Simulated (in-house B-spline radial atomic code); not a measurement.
# Solving the quasi-particle equation for 6s up of Po⁵⁺

Configuration [Xe] 4f14 5d10 6s1, highest spin, start PBE0; correlation leaves out the 10 deepest shells, empty levels kept to 216 hartree. Computed with an all-electron radial atomic-structure program (B-spline basis): all electrons, scalar-relativistic (spin-free one-electron X2C), finite nucleus, each spin shell either full or empty, empty states to l = 9 with an (l + 1/2)⁻⁴ tail; G0W0 by contour deformation at full frequency.

At the mean-field level ε = -67.078 eV the matrix elements are Σx = -21.864 eV, v_xc = -19.459 eV and Σc(ε) = -2.173 eV, and the slope of the correlation self-energy is dΣc/dω = -0.0298. The quasi-particle energy solves E = ε + Σx − v_xc + Σc(E).

Problem. What does the linearised equation give?

Solution. Z = 1/(1 − dΣc/dω) = 1/1.0298 = 0.9711. The first-order shift is Σx − v_xc + Σc(ε) = -21.864 − (-19.459) + (-2.173) = -4.578 eV, so E ≈ ε + Z × shift = -67.078 + 0.9711 × (-4.578) = -71.524 eV.

Problem. How does that compare with the full solution and with static screening?

Solution. Solving the equation at full frequency dependence gives E = -71.528 eV, where Σc = -2.045 eV and the weight is 0.973; the linearised value is off by 4 meV. Leaving Z out would give -71.656 eV. Static COHSEX puts -3.744 eV in place of Σc and gives -73.227 eV, 1.70 eV deeper.

Time and hardware: the calculation behind this took 1.8 s (wall time) on one thread of Intel Xeon Platinum 8375C (Ice Lake). The host was shared, so the time is rough.
